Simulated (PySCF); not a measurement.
Work out the structure from these simulated measurements.

Elements present: C, H, O, P and Si. Monoisotopic mass: 176.0243 u.

| Item | Value |
| --- | --- |
| Dipole | 0.50 D [PBE0/pcSseg-1] |
| Rotational structure | rotational constants A, B, C: 1.490, 0.514, 0.422 GHz [GFN2-xTB] |
| NMR, other nuclei | isotropic shieldings of nuclei other than C and H, by class: 285 (1 O), 354 (1 Si), 448 (1 Si), 606 (1 P) ppm [GIAO PBE0/pcSseg-1] |
| 13C NMR | chemical shifts (computed TMS as zero) by class: 105.6 (1 C), 84.0 (1 C), 70.6 (1 C), 28.1 (1 C), 26.7 (1 C) ppm [GIAO PBE0/pcSseg-1] |
| 1H NMR | chemical shifts (computed TMS as zero) by class: 5.86 (1 H), 4.47 (1 H), 4.33 (1 H), 3.99 (1 H), 1.82 (1 H), 1.19 (3 H), 1.14 (2 H), 1.12 (3 H) ppm [GIAO PBE0/pcSseg-1] |

Gas-phase values; electronic properties from PySCF, density fitting. Levels stand in brackets. Geometry: GFN2-xTB, one conformer, isolated molecule. Each NMR value is the plain mean over a class of atoms that symmetry, rotation or inversion makes alike.

Q: Which formula fits the mass and the elements?

A: C5H13OPSi2 (calculated 176.0243). No other formula that holds each of these elements comes within 0.0003 u with a fitting electron parity and a possible valence count.

Q: What is the compound? Reason from the data.

A: Numbering: `[CH:1]#[C:2][SiH2:3][Si@@H:4]([PH2:5])[O:6][CH:7]([CH3:8])[CH3:9]`. 5 carbons fall into 5 classes; from least to most shielded: terminal alkyne carbon [C1] (105.6 ppm), alkyne carbon [C2] (84.0 ppm), sp3 carbon bound to oxygen [C7] (70.6 ppm), methyl carbon [C8] (28.1 ppm), methyl carbon [C9] (26.7 ppm). Hydrogen classes from least to most shielded: 1 H on an oxygen-bound silicon, Si4 (5.86 ppm), 1 H on an SiH2 silicon, Si3 (4.47 ppm), 1 H on an SiH2 silicon, Si3 (4.33 ppm), 1 H on an sp3 carbon bound to oxygen, C7 (3.99 ppm), 1 H on a terminal alkyne carbon, C1 (1.82 ppm), 3 H on a methyl carbon, C9 (1.19 ppm, a mean of values up to 0.5 ppm apart in this geometry), 2 H on a three-coordinate phosphorus, P5 (1.14 ppm), 3 H on a methyl carbon, C8 (1.12 ppm). The other shieldings belong to: 285 ppm, silyl ether oxygen [O6]; 354 ppm, oxygen-bound silicon [Si4]; 448 ppm, SiH2 silicon [Si3]; 606 ppm, three-coordinate phosphorus [P5]. The optimised geometry has point group C1 and is an asymmetric top. Structure: `C(#C)[SiH2][Si@H](OC(C)C)P`. Computed isomers that give other values at the same levels: `C=C(C[SiH3])[Si@@]1(P)CCO1` (13C chemical shifts (computed TMS as zero) by class: 163.2 (1 C), 131.2 (1 C), 70.7 (1 C), 25.1 (1 C), 23.2 (1 C) ppm); `C#CCC[Si@@]([SiH3])(P)OC` (13C chemical shifts (computed TMS as zero) by class: 90.7 (1 C), 75.0 (1 C), 53.4 (1 C), 26.4 (1 C), 16.2 (1 C) ppm); `C=C(C[SiH2][SiH2]P)C(C)=O` (13C chemical shifts (computed TMS as zero) by class: 212.7 (1 C), 160.6 (1 C), 125.5 (1 C), 27.4 (1 C), 21.3 (1 C) ppm). The assignments are read from this structure; whether some other isomer fits the data as well wasn't checked. The mirror image fits equally.

Shape of the structure used: `[CH:1]#[C:2][SiH2:3][Si@@H:4]([PH2:5])[O:6][CH:7]([CH3:8])[CH3:9]`: C2–Si3–Si4–P5 74°, Si3–Si4–O6–C7 -167°, Si4–O6–C7–C8 99°, H–P5–Si4–Si3 -65°, H–P5–Si4–Si3 28°.

Run times: 4 timed runs behind this (PBE0/pcSseg-1 NMR shielding; inputs of 22 atoms) took 98 s to 2.7 min of wall time each, on one thread of various Arm Neoverse and Intel Xeon processors. The hosts were shared with other jobs.
